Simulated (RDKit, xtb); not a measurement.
Species: C₃H₄F₂O, net charge 0, singlet state. SMILES: FC1(F)COC1

Atoms: F1, C2, F3, C4, O5, C6, H7, H8, H9, H10. Bonds: F1-C2, C2-F3, C2-C4, C2-C6, C4-O5, C4-H7, C4-H8, O5-C6, C6-H9, C6-H10.

Optimised bond lengths (Å) and angles (degrees) at several levels: GFN-FF with xtb; MMFF94 with RDKit; UFF with RDKit; GFN1-xTB with xtb; GFN2-xTB with xtb.

```csv
coordinate,GFN-FF,MMFF94,UFF,GFN1-xTB,GFN2-xTB
F1-C2,1.337,1.354,1.384,1.346,1.353
C2-F3,1.337,1.354,1.384,1.346,1.353
C2-C4,1.552,1.531,1.505,1.528,1.526
C4-O5,1.439,1.447,1.409,1.433,1.430
C4-H7,1.099,1.094,1.112,1.094,1.092
O5-C6,1.439,1.447,1.409,1.433,1.430
F1-C2-F3,115.9,106.8,114.3,107.3,105.6
F1-C2-C4,112.9,116.2,113.8,115.5,116.3
C4-C2-C6,85.8,84.4,83.8,86.7,85.9
C2-C4-O5,89.9,92.5,92.5,89.6,90.4
C2-C4-H7,113.9,115.2,113.2,115.0,114.6
```
